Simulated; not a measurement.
Results of a calculation; reference values are marked as such.
Pa I, 91 electrons, occupied as [Rn] 5f1 6d2 7s1 7p1 (not the ground configuration).

Level of theory: Dirac Kohn-Sham, LDA (Slater exchange, Perdew-Wang correlation), spin-unpolarised, spherical densities, point nucleus; open shells fill j = l - 1/2 first (a radial shooting solver on a logarithmic mesh with Libxc functionals).

Energy parts (eV):
| part | energy |
|---|---|
| total | -742547.67 |
| kinetic | 905645.23 |
| electron-nucleus | -1913053.08 |
| Hartree | 277240.79 |
| exchange-correlation | -12380.61 |

Orbitals (lengths in bohr, moments of r in powers of bohr; <r^-3> diverges for s and p1/2; r(max) is where P^2 peaks; r(90%) holds 90 % of the orbital's charge):
\begin{tabular}{lrrrrrrr}
orbital & occ. & eigenvalue (eV) & <r^-3> & r(max) & <r> & r(90%) & small-component weight \\ \hline
1s1/2 & 2 & -112714.7 & - & 0.008278 & 0.01387 & 0.0257 & 1.24e-01 \\
2s1/2 & 2 & -20967.55 & - & 0.04936 & 0.05747 & 0.0909 & 2.92e-02 \\
2p1/2 & 2 & -20212.08 & - & 0.03532 & 0.04661 & 0.0788 & 2.93e-02 \\
2p3/2 & 4 & -16588.30 & 33930 & 0.04414 & 0.05671 & 0.0922 & 2.49e-02 \\
3s1/2 & 2 & -5275.404 & - & 0.1393 & 0.1496 & 0.221 & 1.00e-02 \\
3p1/2 & 2 & -4932.337 & - & 0.1290 & 0.1407 & 0.213 & 9.96e-03 \\
3p3/2 & 4 & -4099.950 & 8372 & 0.1466 & 0.1589 & 0.238 & 8.66e-03 \\
3d3/2 & 4 & -3554.263 & 1489 & 0.1127 & 0.1370 & 0.213 & 8.55e-03 \\
3d5/2 & 6 & -3384.379 & 1153 & 0.1174 & 0.1424 & 0.220 & 8.22e-03 \\
4s1/2 & 2 & -1336.598 & - & 0.3102 & 0.3258 & 0.467 & 3.62e-03 \\
4p1/2 & 2 & -1182.795 & - & 0.3062 & 0.3243 & 0.471 & 3.52e-03 \\
4p3/2 & 4 & -966.7383 & 2193 & 0.3406 & 0.3608 & 0.521 & 3.01e-03 \\
4d3/2 & 4 & -721.0477 & 365.0 & 0.3285 & 0.3580 & 0.531 & 2.80e-03 \\
4d5/2 & 6 & -681.2089 & 275.1 & 0.3384 & 0.3690 & 0.546 & 2.68e-03 \\
4f5/2 & 6 & -358.3189 & 67.28 & 0.2884 & 0.3597 & 0.559 & 2.34e-03 \\
4f7/2 & 8 & -348.0465 & 63.05 & 0.2927 & 0.3652 & 0.567 & 2.29e-03 \\
5s1/2 & 2 & -298.3510 & - & 0.6467 & 0.6819 & 0.963 & 1.15e-03 \\
5p1/2 & 2 & -239.1152 & - & 0.6664 & 0.7106 & 1.01 & 1.06e-03 \\
5p3/2 & 4 & -188.4184 & 512.8 & 0.7387 & 0.7901 & 1.13 & 8.87e-04 \\
5d3/2 & 4 & -101.8145 & 69.91 & 0.8020 & 0.8888 & 1.29 & 6.98e-04 \\
5d5/2 & 6 & -94.3160 & 51.99 & 0.8260 & 0.9170 & 1.34 & 6.61e-04 \\
5f5/2 & 1 & -6.2479 & 5.447 & 1.086 & 1.471 & 2.38 & 2.86e-04 \\
5f7/2 & 0 & -5.4637 & 4.965 & 1.107 & 1.513 & 2.46 & 2.73e-04 \\
6s1/2 & 2 & -48.9820 & - & 1.375 & 1.495 & 2.12 & 2.86e-04 \\
6p1/2 & 2 & -31.6766 & - & 1.500 & 1.668 & 2.40 & 2.30e-04 \\
6p3/2 & 4 & -23.0097 & 84.58 & 1.690 & 1.897 & 2.74 & 1.79e-04 \\
6d3/2 & 2 & -4.2068 & 5.646 & 2.300 & 2.933 & 4.53 & 7.45e-05 \\
6d5/2 & 0 & -3.6232 & 3.947 & 2.407 & 3.101 & 4.82 & 6.65e-05 \\
7s1/2 & 1 & -5.1706 & - & 3.399 & 3.926 & 5.72 & 4.09e-05 \\
7p1/2 & 1 & -2.2583 & - & 4.259 & 5.084 & 7.55 & 2.30e-05 \\
7p3/2 & 0 & -1.5702 & 6.518 & 4.966 & 5.911 & 8.77 & 1.68e-05 \\
\end{tabular}

The highest occupied level is 7p1/2 at -2.258 eV. The configuration is held as typed, so some empty levels lie below it. The density falls to 0.001 e/bohr^3 at r = 5.52 bohr. Summed over all electrons, <r^2> = 116.7 bohr^2, which gives a Langevin (diamagnetic) susceptibility term of -92.4 x 10^-6 cm^3/mol.

Cost: the run behind this needed 0.26 s of wall time on one thread (processor not recorded).
